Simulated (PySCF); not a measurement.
Fill in the blanks.

C4H9NO2.
Geometry (PBE0-D3(BJ)/def2-TZVP, Å), atoms numbered from 1 in this order:
```xyz
16
C4H9NO2 angstrom
C     -1.631    0.624    0.674
C     -0.837   -0.665    0.543
C     -0.025   -0.772   -0.742
C      1.010    0.322   -0.921
N      1.993    0.302    0.207
O      2.071    1.291    0.900
O      2.638   -0.711    0.353
H     -2.283    0.777   -0.191
H     -0.979    1.496    0.764
H     -2.262    0.603    1.564
H     -0.170   -0.778    1.405
H     -1.518   -1.520    0.581
H      0.481   -1.738   -0.786
H     -0.692   -0.718   -1.609
H      0.581    1.321   -0.927
H      1.599    0.161   -1.824
```

```tsv
property	level	value
point group	PBE0-D3(BJ)/def2-TZVP	?
rotational constants A, B, C	PBE0-D3(BJ)/def2-TZVP	?
dipole moment	B97-2/pcSseg-2	?
HOMO energy	B97-2/pcSseg-2	-8.29 eV
LUMO energy	B97-2/pcSseg-2	-1.87 eV
13C chemical shifts (computed TMS as zero) by class	GIAO B97-2/pcSseg-2	?
1H chemical shifts (computed TMS as zero) by class	GIAO B97-2/pcSseg-2	?
isotropic shieldings of nuclei other than C and H, by class	GIAO B97-2/pcSseg-2	?
```

Gas-phase values; electronic properties from PySCF, density fitting. Geometry: PBE0-D3(BJ)/def2-TZVP, one conformer, isolated molecule. NMR classes are plain means over equivalent atoms (diastereotopic ones count apart unless rotation or inversion swaps them), as if these changed places fast; in this geometry the members of some classes differ.

Problem. The point group?

Solution. C1.

Problem. What are the 1H chemical shifts (computed TMS as zero) by class?

Solution. 4.35 (H15/H16), 2.01 (H13/H14), 1.40 (H11/H12), 1.03 (H8/H9/H10) ppm.

Problem. Give the 13C chemical shifts (computed TMS as zero) by class.

Solution. 76.6 (C4), 33.3 (C3), 21.8 (C2), 13.4 (C1) ppm.

Problem. What are the rotational constants A, B, C?

Solution. 4.355, 1.794, 1.568 GHz.

Problem. What is the dipole moment?

Solution. 3.73 D.

Problem. The isotropic shieldings of nuclei other than C and H, by class?

Solution. -156 (N5), -329 (O6/O7) ppm.

In atomic units the dipole is 1.47 e·bohr (1 au = 2.5417 D). With B = h/(8π²I), that is 505.379 GHz u Å² over I, the principal moments of inertia are 116.0, 281.7 and 322.3 u Å² (most abundant isotopes); the inertial defect Ic − Ia − Ib is -75.4 u Å² (zero for a rigid planar frame, negative otherwise). The rotational constants make it an asymmetric top with κ = (2B − A − C)/(A − C) = -0.84, nearer the prolate limit (−1).

Wall time of the runs with 16 atoms in the input: B97-2/pcSseg-2 NMR shielding, 68 s; PBE0-D3(BJ)/def2-TZVP geometry optimisation, 5.7 min. They ran on one thread of Arm Neoverse V1. The times give a sense of scale, and aren't a controlled comparison. The hosts were shared, so the times are rough.
